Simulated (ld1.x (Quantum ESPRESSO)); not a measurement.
**Pseudopotential generation for molybdenum: ultrasoft, PW91, fully relativistic.**

ld1.x (Quantum ESPRESSO) 7.5 was run on this input:

```
&input
   title='Mo', zed=42., rel=2, dft='PW91', iswitch=3,
   config='[Kr] 4d4 5s0 5p0', rel_dist='average',
   nld=5, rlderiv=2.55, eminld=-8.0, emaxld=5.0, deld=0.04
 /
 &inputp
   pseudotype=3, tm=.true., lloc=-1, rcloc=1.55,
   nlcc=.false.,
   which_augfun='PSQ', rmatch_augfun=1.10,
   file_pseudopw='Mo.UPF', file_wfcaegen='ae.wfc', file_wfcncgen='nc.wfc', file_beta='beta', file_chi='chi', file_wfcusgen='us.wfc'
 /
6
4S  1  0   2.00   0.00  1.40  1.95  0.0
5S  2  0   0.00   0.00  1.40  1.95  0.0
4P  2  1   6.00   0.00  1.70  2.30  0.0
5P  3  1   0.00   0.00  1.70  2.30  0.0
4D  3  2   4.00   0.00  1.90  2.35  0.0
4D  3  2   0.00   0.35  1.90  2.35  0.0
 &test
   configts(1)='4s2 4p6 4d4 5s0 5p0'
 /
```

Command:

```bash
ld1.x < Mo.in > Mo.out
```

Output (shortened: banner, matrices, multipoles, cross overlaps and the repeated all-electron block are left out):

```
[... start of the log left out ...]

     Wfc 4S LC norm =  0.99970923 SC norm =  0.00029073 missing  0.00000003

     Wfc 5S LC norm =  0.99995124 SC norm =  0.00004545 missing  0.00000331

     Wfc 4P LC norm =  0.99975543 SC norm =  0.00024451 missing  0.00000006

     Wfc 4P LC norm =  0.99976540 SC norm =  0.00023440 missing  0.00000019

     Wfc 5P LC norm =  0.99996473 SC norm =  0.00003473 missing  0.00000054

     Wfc 5P LC norm =  0.99996581 SC norm =  0.00002875 missing  0.00000543

     Wfc 4D LC norm =  0.99987228 SC norm =  0.00012765 missing  0.00000007

     Wfc 4D LC norm =  0.99987436 SC norm =  0.00012304 missing  0.00000260
      Wfc-us  4S rcutus= 1.939  Estimated cut-off energy=    14.94 Ry
      Wfc-us  5S rcutus= 1.939  Estimated cut-off energy=    30.67 Ry
      Wfc-us  4P rcutus= 2.310  Estimated cut-off energy=    16.53 Ry
      Wfc-us  4P rcutus= 2.310  Estimated cut-off energy=    16.45 Ry
      Wfc-us  5P rcutus= 2.310  Estimated cut-off energy=    12.72 Ry
      Wfc-us  5P rcutus= 2.310  Estimated cut-off energy=    31.13 Ry
      Wfc-us  4D rcutus= 2.369  Estimated cut-off energy=    20.98 Ry
      Wfc-us  4D rcutus= 2.369  Estimated cut-off energy=    20.96 Ry
      Wfc-us  4D rcutus= 2.369  Estimated cut-off energy=    37.85 Ry
      Wfc-us  4D rcutus= 2.369  Estimated cut-off energy=    37.75 Ry

     Q pseudized with Bessel functions
     Expected ecutrho=     423.6444 due to l1=  2   l2=  2

 %%%%%%%%%%%%%%%%%%%%%%%%%%%%%%%%%%%%%%%%%%%%%%%%%%%%%%%%%%%%%%%%%%%%%%%%%%%%%%
     Error in routine chargeps (1):
     negative rho
 %%%%%%%%%%%%%%%%%%%%%%%%%%%%%%%%%%%%%%%%%%%%%%%%%%%%%%%%%%%%%%%%%%%%%%%%%%%%%%

     stopping ...
```

The run stopped because the spherical valence density built from the smooth waves and the augmentation charge turned negative at some radius.

The run took about 0.24 s on one core of a shared server CPU.
